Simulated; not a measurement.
Species: Li III. Configuration: 1s1 (the NIST ground configuration).

Method: Dirac Kohn-Sham, HCTH/407, spin-unpolarised, spherical densities, finite nucleus; Fermi nuclear charge, rms radius 2.444 fm; computed with a radial shooting solver on a logarithmic mesh with Libxc functionals.

Energy parts (hartree):
total: -4.36398
kinetic: 4.33258
electron-nucleus: -8.83044
Hartree: 0.91494
exchange-correlation: -0.78106

Orbitals (lengths in bohr, moments of r in powers of bohr; <r^-3> diverges for s and p1/2; r(max) is where P^2 peaks):
| orbital | occ. | eigenvalue (hartree) | <r^-3> | <r^2> | r(max) |
|---|---|---|---|---|---|
| 1s1/2 | 1 | -3.64712 | - | 0.3556 | 0.3369 |

The highest occupied level is 1s1/2 at -99.243 eV. The electron density at the nucleus is 8.352 e/bohr^3.

The run behind this took 0.22 s on one thread (processor not recorded).
